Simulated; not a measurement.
`C[SiH2]C(F)BF` + H₂Se → `FB[SeH]` + `C[SiH2]CF`  (ligand exchange at a B–C bond)

Isolated molecules relaxed with PBE0-D4/def2-TZVP; ΔE leaves out vibrations. CCSD(T)/CBS adds triple-zeta CCSD(T) − MP2 to the extrapolated MP2 energy (def2 sets, frozen cores). DFT in def2-TZVPP. For Se outer-core shells are correlated without core-valence functions, which leaves a few kJ/mol of doubt a bond. Scalar relativity is left out up to krypton. Each species was taken in one conformer, which may not be the lowest.

```csv
level,ΔE (eV)
r2SCAN-D4,-0.63
HF/CBS(def2),-0.62
```

(1) What does CCSD(T)/CBS give? (Estimate.)

Largest T1 diagnostic among the species: 0.012.

Answers

(1) The program gave: -0.64 eV. The listed levels differ from it by 0.01, 0.02 eV.

The D4 term adds +0.04 eV with B3LYP and +0.02 eV with PBE0; it sums over pairs of atoms, weighted by their polarisabilities, and B3LYP, whose exchange is more repulsive, gets the larger term.

B3LYP here is the variant with VWN-RPA as its local correlation; programs differ in this.

CCSD(T)/CBS has its own doubt, a few kJ/mol and more with outer-core shells, so smaller differences from it don't rank the levels.

Wall times of runs on species here: PBE0-D4/def2-TZVP vibrational analysis (3 runs), 4.5 s to 3.1 min each. They ran on 2 threads of AMD EPYC 7R13 or Arm Neoverse V1 (where recorded). Some shared hosts; development build.
